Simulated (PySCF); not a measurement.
A series of related molecules.

All values: wB97X-D/def2-SVPD (PySCF) at PBE0-D3(BJ)/def2-SVP geometries, gas phase, one conformer each. Core orbitals are frozen in the response; Δα² is half the sum of the squared differences of the principal polarisabilities.

(1) Rank by dipole moment, lowest first.
A. `[CH2:1]=[CH:2][CH2:3][SiH2:4][O:5][SiH2:6][SiH3:7]` with C1–C2–C3–Si4 -110°, C2–C3–Si4–O5 58°, C3–Si4–O5–Si6 2°, Si4–O5–Si6–Si7 51°
B. `[CH3:1][C:2](=[O:3])[SiH2:4][O:5][SiH2:6][SiH3:7]` with C1–C2–Si4–O5 180°, C2–Si4–O5–Si6 -2°, Si4–O5–Si6–Si7 -67°
C. `[CH3:1][N:2]([CH3:3])[C:4](=[O:5])[SiH2:6][O:7][SiH2:8][SiH3:9]` with N2–C4–Si6–O7 -1°, C4–Si6–O7–Si8 -164°, Si6–O7–Si8–Si9 29°

(2) Rank by HOMO–LUMO gap, lowest first.
A. `O([SiH2][SiH3])[SiH2]C(=O)N(C)C`
B. `C=CC[SiH2]O[SiH2][SiH3]`
C. `CC(=O)[SiH2]O[SiH2][SiH3]`
D. `OB(O)[SiH2]O[SiH2][SiH3]`

Results:

(1) A (0.82 D), B (3.07 D), C (3.51 D).

(2) C (9.37 eV), A (10.24 eV), B (10.40 eV), D (10.97 eV).

All values together:

```json
{"SMILES": "OB(O)[SiH2]O[SiH2][SiH3]", "formula": "BH9O3Si3", "μ (D)": "0.71", "HOMO (eV)": "-9.96", "LUMO (eV)": "1.01", "α (Å³)": "16.23", "Δα (Å³)": "4.60", "electrons": "80", "α per electron (Å³)": "0.203", "ΔSCF removal energy (eV)": "10.08"}
{"SMILES": "C=CC[SiH2]O[SiH2][SiH3]", "formula": "C3H12OSi3", "μ (D)": "0.82", "HOMO (eV)": "-9.06", "LUMO (eV)": "1.34", "α (Å³)": "18.03", "Δα (Å³)": "3.00", "electrons": "80", "α per electron (Å³)": "0.225", "ΔSCF removal energy (eV)": "9.18"}
{"SMILES": "CC(=O)[SiH2]O[SiH2][SiH3]", "formula": "C2H10O2Si3", "μ (D)": "3.07", "HOMO (eV)": "-9.01", "LUMO (eV)": "0.36", "α (Å³)": "16.76", "Δα (Å³)": "3.39", "electrons": "80", "α per electron (Å³)": "0.210", "ΔSCF removal energy (eV)": "9.11"}
{"SMILES": "CN(C)C(=O)[SiH2]O[SiH2][SiH3]", "formula": "C3H13NO2Si3", "μ (D)": "3.51", "HOMO (eV)": "-9.07", "LUMO (eV)": "1.17", "α (Å³)": "20.09", "Δα (Å³)": "6.33", "electrons": "96", "α per electron (Å³)": "0.209", "ΔSCF removal energy (eV)": "9.09"}
```

Conformers: `[OH:1][B:2]([OH:3])[SiH2:4][O:5][SiH2:6][SiH3:7]` with H–O1–B2–O3 180°, O1–B2–O3–H 0°, O1–B2–Si4–O5 0°, B2–Si4–O5–Si6 175°, Si4–O5–Si6–Si7 -178°; `[CH2:1]=[CH:2][CH2:3][SiH2:4][O:5][SiH2:6][SiH3:7]` with C1–C2–C3–Si4 -110°, C2–C3–Si4–O5 58°, C3–Si4–O5–Si6 2°, Si4–O5–Si6–Si7 51°; `[CH3:1][C:2](=[O:3])[SiH2:4][O:5][SiH2:6][SiH3:7]` with C1–C2–Si4–O5 180°, C2–Si4–O5–Si6 -2°, Si4–O5–Si6–Si7 -67°; `[CH3:1][N:2]([CH3:3])[C:4](=[O:5])[SiH2:6][O:7][SiH2:8][SiH3:9]` with N2–C4–Si6–O7 -1°, C4–Si6–O7–Si8 -164°, Si6–O7–Si8–Si9 29°.

Run times: 4 timed runs behind this (TDDFT wB97X-D/def2-SVPD; inputs of 16 to 22 atoms) needed 3.4 to 9.2 min of wall time each, on one thread of Arm Neoverse V1 or Arm Neoverse V2. The hosts were shared, so the times are rough.
